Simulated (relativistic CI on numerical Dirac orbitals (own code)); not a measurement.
**Radial parameters of Cf⁶⁴⁺**

Computed by Dirac-Coulomb-Breit CI, orbitals from a KLI potential per configuration, model QED (radiative potential, 1s self-energy scaled to tabulated hydrogen-like ionisation energies), unscaled Slater integrals (own radial code, finite nucleus).

Slater integrals F^k, G^k are unscaled and averaged over j, outside the closed core [Ar] 3d10; ζ comes from projecting the Hamiltonian with its Breit term on Σ l·s of the shell.

- 4s²4p⁴: F^2(4p,4p) = 364080, ζ(4p) = 2.346e+06 cm⁻¹; <r>(4p) = 0.2743, <r^2>(4p) = 0.08569 (bohr units).
- 4s²4p³4d: F^2(4p,4p) = 364040, ζ(4p) = 2.348e+06, F^2(4p,4d) = 360620, G^1(4p,4d) = 440380, G^3(4p,4d) = 283230, ζ(4d) = 277940 cm⁻¹; <r>(4p) = 0.2744, <r^2>(4p) = 0.08571, <r>(4d) = 0.273, <r^2>(4d) = 0.08545 (bohr units).
- 4s4p⁵: G^1(4s,4p) = 475400, ζ(4p) = 2.3447e+06 cm⁻¹; <r>(4s) = 0.2624, <r^2>(4s) = 0.07775, <r>(4p) = 0.2744, <r^2>(4p) = 0.08571 (bohr units).

Averages of the first 10 configurations, taken without configuration mixing, which lowers the lowest level and can move excited configurations by several eV; other configurations of the list can lie among them:

| Configuration | Parity | States | Average energy above the lowest level (eV) |
| --- | --- | --- | --- |
| 4s²4p⁴ | even | 15 | 294.8 |
| 4s²4p³4d | odd | 200 | 741.7 |
| 4s4p⁵ | odd | 12 | 770.1 |
| 4p⁶ | even | 1 | 1261.9 |
| 4s²4p³4f | even | 280 | 1068.5 |
| 4s4p⁴4d | even | 300 | 1210.0 |
| 4s4p⁴4f | odd | 420 | 1537.0 |
| 4s²4p²4d4f | odd | 2100 | 1516.7 |
| 4s4p³4d² | odd | 1800 | 1654.6 |
| 4p⁵4d | odd | 60 | 1694.6 |

The run behind this took 4.2 s of wall time on one thread of Arm Neoverse N1. The host was shared with other jobs, which can slow a run.
